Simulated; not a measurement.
Results of a calculation; reference values are marked as such.
Coherent X-ray form factor from a spherical all-electron density. Code: a radial shooting solver on a logarithmic mesh with Libxc functionals. Model: scalar-relativistic Kohn-Sham, r2SCAN, spin-polarised, spherical densities, finite nucleus; meta-GGA in the generalised Kohn-Sham scheme; Fermi nuclear charge, rms radius of each element as measured or else 0.836 A^(1/3) + 0.57 fm.

sin(theta)/lambda (1/angstrom)  f0 (electrons)
0.05                                    55.942
0.1                                     55.769
0.15                                    55.482
0.2                                     55.084
0.25                                    54.579
0.3                                     53.970
0.4                                     52.465
0.5                                     50.619
0.6                                     48.493
0.8                                     43.659
1                                       38.495
1.25                                    32.276
1.5                                     26.898
2                                       19.469

The species is in the configuration that NIST lists as its ground one. Which atom or ion scatters so?

Answer. The einsteinium ion Es43+, [Kr] 4d10 4f10. Extrapolating in s^2 from the first two rows gives f0(0) = 56.0, near the electron count 56; among species with that count, the fall with angle is slower the higher Z, and the table is that of Z = 99; from so few rows the species is fixed only to a neighbour or two.

The calculation behind this took 0.24 s of wall time on one thread (processor not recorded).
